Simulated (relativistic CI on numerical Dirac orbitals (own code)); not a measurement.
Electric-dipole lines of Fm⁺

Computed by Dirac-Coulomb-Breit CI, orbitals from a KLI potential per configuration, model QED (radiative potential, 1s self-energy scaled to tabulated hydrogen-like ionisation energies), valence Slater integrals scaled by 0.85, P86 correlation energy added to each configuration (own radial code, finite nucleus).

Configuration list (outside the closed core [Rn]): 5f12.7s, 5f13, 5f12.7p, 5f11.7s2, 5f12.6d, 5f12.7d, 5f11.7s.6d, 5f12.8s, 5f11.7s.7p, 5f12.8p, 5f12.9s, 5f12.6f, 5f12.8d, 5f12.9p, 5f12.5g, 5f12.7f. Levels of other configurations are missing.

| λ vac (nm) | Lower | Upper | A (s⁻¹) | log gf | S velocity/length |
| --- | --- | --- | --- | --- | --- |
| 262.29 | 5f12.7s 2H_11/2 [2] | 5f12.7p 4I°_11/2 [193] | 1.03e+07 | -0.89 | 0.65 |
| 291.41 | 5f12.7s 4H_13/2 [1] | 5f12.7p 4I°_15/2 [137] | 2.36e+08 | 0.68 | 0.90 |
| 294.93 | 5f12.7s 4H_13/2 [1] | 5f12.7p 2H°_11/2 [134] | 3.31e+07 | -0.29 | 0.97 |
| 299.39 | 5f12.7s 4F_9/2 [3] | 5f12.7p 4G°_11/2 [159] | 8.95e+07 | 0.16 | 0.87 |
| 303.45 | 5f12.7s 2H_11/2 [2] | 5f12.7p 2H°_11/2 [134] | 9.32e+07 | 0.19 | 0.91 |
| 304.56 | 5f12.7s 4F_9/2 [3] | 5f12.7p 2F°_7/2 [156] | 4.22e+07 | -0.33 | 0.82 |
| 307.27 | 5f12.7s 4F_9/2 [3] | 5f12.7p 2G°_9/2 [153] | 4.05e+07 | -0.24 | 0.77 |
| 308.60 | 5f12.7s 2H_11/2 [2] | 5f12.7p 2G°_9/2 [126] | 1.52e+08 | 0.34 | 0.90 |
| 310.35 | 5f12.7s 2F_7/2 [4] | 5f12.7p 2F°_7/2 [156] | 3.27e+07 | -0.42 | 0.74 |
| 311.01 | 5f12.7s 4H_13/2 [1] | 5f12.7p 2H°_11/2 [116] | 7.96e+06 | -0.86 | 0.86 |
| 313.17 | 5f12.7s 2F_7/2 [4] | 5f12.7p 2G°_9/2 [153] | 5.05e+07 | -0.13 | 0.84 |
| 313.34 | 5f12.7s 2F_7/2 [4] | 5f12.7p 2F°_5/2 [152] | 1.37e+08 | 0.08 | 0.95 |
| 315.66 | 5f12.7s 4H_13/2 [1] | 5f12.7p 4H°_13/2 [113] | 1.65e+07 | -0.46 | 0.89 |
| 319.25 | 5f12.7s 2H_11/2 [2] | 5f12.7p 2G°_9/2 [118] | 4.61e+07 | -0.15 | 0.75 |
| 320.50 | 5f12.7s 2H_11/2 [2] | 5f12.7p 2H°_11/2 [116] | 3.46e+07 | -0.19 | 0.73 |
| 325.44 | 5f12.7s 2H_11/2 [2] | 5f12.7p 4H°_13/2 [113] | 1.97e+07 | -0.36 | 0.76 |
| 328.79 | 5f12.7s 4F_9/2 [3] | 5f12.7p 2H°_11/2 [134] | 1.22e+07 | -0.63 | 0.92 |
| 334.83 | 5f12.7s 4F_9/2 [3] | 5f12.7p 2G°_9/2 [126] | 8.53e+06 | -0.84 | 0.68 |
| 347.42 | 5f12.7s 4F_9/2 [3] | 5f12.7p 2G°_9/2 [118] | 2.22e+07 | -0.40 | 0.82 |
| 354.98 | 5f12.7s 2F_7/2 [4] | 5f12.7p 2G°_9/2 [118] | 3.01e+07 | -0.25 | 0.81 |
| 375.36 | 5f12.7s 4H_13/2 [1] | 5f12.7p 2I°_13/2 [53] | 1.75e+07 | -0.29 | 0.66 |
| 389.27 | 5f12.7s 2H_11/2 [2] | 5f12.7p 2I°_13/2 [53] | 4.35e+07 | 0.14 | 0.81 |
| 391.53 | 5f12.7s 4H_11/2 [8] | 5f12.7p 4I°_11/2 [193] | 1.44e+07 | -0.40 | 0.66 |
| 392.63 | 5f12.7s 4H_13/2 [1] | 5f12.7p 4G°_11/2 [43] | 5.81e+07 | 0.21 | 0.78 |
| 393.37 | 5f12.7s 4H_9/2 [9] | 5f12.7p 4I°_11/2 [193] | 3.90e+07 | 0.04 | 0.83 |
| 399.33 | 5f12.7s 4F_9/2 [3] | 5f12.7p 2G°_9/2 [77] | 2.13e+07 | -0.29 | 0.72 |
| 399.61 | 5f12.7s 4H_11/2 [8] | 5f12.7p 4G°_9/2 [185] | 6.25e+07 | 0.17 | 0.74 |
| 401.53 | 5f12.7s 4H_9/2 [9] | 5f12.7p 4G°_9/2 [185] | 1.28e+07 | -0.51 | 0.64 |
| 404.38 | 5f12.7s 2D_5/2 [7] | 5f12.7p 2D°_3/2 [172] | 3.15e+07 | -0.51 | 0.64 |
| 405.73 | 5f12.7s 4F_9/2 [3] | 5f12.7p 2F°_7/2 [68] | 4.45e+07 | -0.06 | 0.75 |
| 407.88 | 5f12.7s 2H_11/2 [2] | 5f12.7p 4G°_11/2 [43] | 1.00e+07 | -0.52 | 0.66 |
| 409.36 | 5f12.7s 2F_7/2 [4] | 5f12.7p 2G°_9/2 [77] | 2.63e+07 | -0.18 | 0.65 |
| 416.09 | 5f12.7s 2F_7/2 [4] | 5f12.7p 2F°_7/2 [68] | 1.32e+07 | -0.56 | 0.60 |
| 463.19 | 5f11.7s.6d 6L°_19/2 [14] | 5f11.7s.7p 6K_19/2 [180] | 1.09e+07 | -0.16 | 0.60 |
| 470.50 | 5f11.7s.6d 6I°_17/2 [20] | 5f11.7s.7p 6I_17/2 [198] | 8.65e+06 | -0.29 | 0.55 |
| 689.27 | 5f11.7s.6d 6I°_17/2 [17] | 5f11.7s.7p 2K_15/2 [112] | 2.60e+06 | -0.53 | 0.65 |
| 698.03 | 5f11.7s.6d 6G°_13/2 [10] | 5f11.7s.7p 6H_15/2 [67] | 1.04e+07 | 0.08 | 0.51 |
| 710.98 | 5f11.7s.6d 6I°_17/2 [17] | 5f11.7s.7p 6I_17/2 [104] | 6.24e+06 | -0.07 | 0.65 |
| 714.43 | 5f11.7s.6d 4H°_13/2 [22] | 5f11.7s.7p 4H_13/2 [117] | 7.73e+06 | -0.08 | 0.55 |
| 736.05 | 5f11.7s.6d 6I°_17/2 [20] | 5f11.7s.7p 2K_15/2 [112] | 9.97e+06 | 0.11 | 0.58 |
| 760.86 | 5f11.7s.6d 6I°_17/2 [20] | 5f11.7s.7p 6I_17/2 [104] | 1.86e+06 | -0.54 | 0.52 |
| 764.26 | 5f11.7s.6d 6H°_15/2 [11] | 5f11.7s.7p 6H_15/2 [67] | 5.42e+06 | -0.12 | 0.58 |
| 771.04 | 5f11.7s.6d 4K°_15/2 [25] | 5f11.7s.7p 4H_13/2 [117] | 4.37e+06 | -0.26 | 0.68 |
| 810.39 | 5f11.7s.6d 4K°_15/2 [25] | 5f11.7s.7p 2K_15/2 [112] | 3.55e+06 | -0.25 | 0.65 |
| 902.35 | 5f11.7s.6d 6I°_17/2 [17] | 5f11.7s.7p 6H_15/2 [67] | 3.54e+06 | -0.16 | 0.74 |

Terms are leading LS components. Brackets give the number of a level in order of energy, since labels repeat. The list gives strong lines, with weight on those to low levels, among the lowest 200 of 2311 levels, so that lines to higher ones, which can be the strongest, are missing, and without lines across small gaps between configurations, and without 18 lines that miss the measured interval by over 3.5 %, start from a term whose rates miss tabulated ones by over 60 %, have gauges far apart or, lacking measured levels, span too small a gap for the errors found; lines with a level outside our table were not tested and can miss by more. Levels whose partners in the same complex of configurations lie outside the list can be far off, and so can their lines. Rates are taken at the computed energies, electric ones in the length gauge. A velocity-to-length ratio far from 1 marks an uncertain rate.

Correlation outside the listed configurations is missing or only estimated: errors of thousands of cm⁻¹ between configurations and terms are usual at this charge. Rates and lifetimes follow the computed energies and can be off by large factors. The fine structure of a lone outer electron comes out too small, for d and f at times inverted, and misplaced configurations move strength between like terms.

LS names give the leading component of a level, which can be under half, so a name can repeat, a term be missing and a line seem to break the LS rules.

Run time: the calculation behind this took 3.7 s (wall time) on one thread (processor not recorded).
